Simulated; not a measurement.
Reactions of C$_{2}$H$_{5}$BO (`CBC=O`).

Program: an electronic-structure code. Geometries: PBE0-D4/def2-TZVP. ΔE: electronic, gas phase. CBS: MP2 limit from def2 TZ/QZ plus the TZ coupled-cluster correction, frozen cores. This one scheme is used for every species. DFT in def2-TZVPP. For Ge, Se outer-core shells are correlated without core-valence functions, which leaves a few kJ/mol of doubt a bond. Scalar relativity is left out up to krypton. Each species was taken in one conformer, which may not be the lowest.

```tsv
reaction	CCSD/CBS(def2) (kJ/mol)	r2SCAN-D4 (kJ/mol)
`CBC=O` + `C=CCO` → `C=CCOC=O` + `BC`	-43	-54
`CBC=O` + H–F → `O=CBF` + CH₄	-133	-133
`CBC=O` → `CC1BO1`	-59	-63
`CBC=O` + `N[SiH](O)F` → `CBO[SiH](N)F` + `C=O`	-142	-136
`CBC=O` + `Cl[Si](Cl)(Cl)[GeH3]` → `O=C[BH][GeH3]` + `C[Si](Cl)(Cl)Cl`	15	7
`CBC=O` → `OC1BC1`	118	116
`CBC=O` + `OC[Se]CF` → `CB[Se]CF` + `O=CCO`	-127	-129
`CBC=O` + dimethylamine → `CBN(C)C` + `C=O`	-152	-148
```

**Question.** Give the CCSD(T)/CBS values in the same order. (Best estimate.)

**Answer.** Computed: -45, -132, -62, -141, 11, 119, -128, -155 kJ/mol.

Largest T1 diagnostic: 0.018, for `O=C[BH][GeH3]`.

Wall times of runs on species here: PBE0-D4/def2-TZVP vibrational analysis (17 runs), 1.2 s to 5.1 min each. They ran on 2 to 4 threads of various AMD EPYC, Arm Neoverse and Intel Xeon processors (where recorded), plus one NVIDIA H100 GPU for one of the runs. Some shared hosts and GPUs; development build.
